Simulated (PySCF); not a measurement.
Compound: C7H9F (charge +1 and doublet state).
Atom-mapped SMILES: `[CH2:1]=[C:2]([CH:3][CH2+:4])[C:5](=[CH2:6])[CH2:7][F:8]` (hydrogens: H9, H10 on C1; H11 on C3; H12, H13 on C4; H14, H15 on C6; H16, H17 on C7)

Geometry (GFN2-xTB, Å), atoms numbered from 1 in this order:
```xyz
17
C7H9F angstrom
C     -0.129    0.305   -1.689
C      0.226    0.058   -0.390
C      1.611   -0.020    0.028
C      2.674   -0.119   -0.797
C     -0.800   -0.145    0.634
C     -0.640   -1.078    1.602
C     -2.065    0.662    0.605
F     -2.026    1.679   -0.296
H      0.613    0.472   -2.452
H     -1.157    0.330   -2.010
H      1.784    0.019    1.095
H      3.675   -0.126   -0.398
H      2.589   -0.201   -1.868
H      0.233   -1.706    1.652
H     -1.414   -1.266    2.329
H     -2.246    1.109    1.593
H     -2.936    0.039    0.353
```

The hyperfine couplings belong to this conformer and change with its torsions.

Method: UKS B3LYP, pcH-1 on C F H, non-relativistic, mean-field spin-orbit, GIAO (PySCF 2.14.0). One conformer (not necessarily the lowest) at the GFN2-xTB geometry, without solvent, vibrations or thermal averaging. A GFN2-xTB geometry isn't a minimum of the functional, and hyperfine couplings can be far from their values at a DFT geometry, by a factor of two or more for some ions and for spin on atoms past the first row. The frame is twisted about the C2–C5 bond at this geometry (dihedral C1–C2–C5–C7 = -38°); couplings at other torsion angles weren't computed. Stability of the SCF solution: not tested.

Q: What is the g tensor, term by term?

A: 
```tsv
Δg (ppm)	1	2	3
relativistic mass correction	-142	-142	-142
gauge correction	18	32	25
orbital Zeeman/spin–orbit	-94	327	1105
total	-218	218	989
```

So g = 2.00210, 2.00254, 2.00331 and g_iso = 2.00265; the tensor is rhombic: the two nearest values differ by 36 % of g3 − g1. Axes: g3 points within 4° of the C1–C2 bond.

Q: Average each term over the three axes. Which is largest in size?

A: The orbital-Zeeman/spin–orbit term 446, the mass correction -142 and the gauge correction 25 ppm, for a total of 330 ppm. The orbital-Zeeman/spin–orbit term is the largest in size. The mass correction is the same along every axis, so the anisotropy comes from the other two: their spans along these axes are 15 (gauge) and 1199 ppm (orbital Zeeman/spin–orbit).

Q: At 94.365 GHz, how far is the centre of the isotropic spectrum from where a free electron (g = 2.002319) resonates?

A: B = hν/(g μB) with μB/h = 13.99624 MHz/mT gives 3367.18 mT for the free electron and 3366.62 mT at g_iso, 0.55 mT lower.

Q: What are the electron Larmor frequencies g μB B/h along the three axes at 340 mT?

A: 9.5274, 9.5295, 9.5332 GHz for g1, g2 and g3, a range of 5.7 MHz.

Q: In a frozen sample, at which fields do the three g values resonate at 9.5, 34, 94 and 263 GHz (hyperfine left aside), and which band first spreads them over more than twice a line width of 1.0 mT?

A: 
| band | GHz | B(g3) mT | B(g2) mT | B(g1) mT | spread mT |
| --- | --- | --- | --- | --- | --- |
| X | 9.5 | 338.82 | 338.95 | 339.02 | 0.20 |
| Q | 34.0 | 1212.61 | 1213.07 | 1213.34 | 0.73 |
| W | 94.0 | 3352.50 | 3353.79 | 3354.52 | 2.02 |
| J | 263.0 | 9379.86 | 9383.47 | 9385.51 | 5.65 |

The spread grows in proportion to the frequency. W band is the first where it exceeds 2.0 mT.

The Mulliken spin populations are largest on C1 (+0.52), C6 (+0.26) and C4 (+0.25). Three atoms exceed +0.15. The angles at C1 add up to 360.0°, so it is planar.

The HOMO–LUMO gaps are 4.70 eV among the α and 2.12 eV among the β orbitals.

Hardware: Arm Neoverse V2, one thread, shared host. Cost: 67 s of wall time (with the writing of density and orbital grids), 0.97 GiB resident at most.

The SMILES draws the unpaired electron on C3; the largest computed Mulliken spin population is on C1 (0.52 against 0.02).
